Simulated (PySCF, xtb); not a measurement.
B(H)(OH)(SMe) (CH₅BOS), SMILES OBSC.

GFN2-xTB (xtb 6.7.1) at its own geometry gives an orbital gap of 4.60 eV and a dipole moment of 3.42 D.

Geometry: B3LYP-D3(BJ)/def2-SVP. One conformer was computed; it need not be the lowest.

**Question.** What does r2SCAN/def2-TZVP (PySCF) give? (The exact figures need the calculation; the answer reports its results.)

**Answer.** gap 5.66 eV (levels -6.20 and -0.53 eV), dipole 1.85 D.
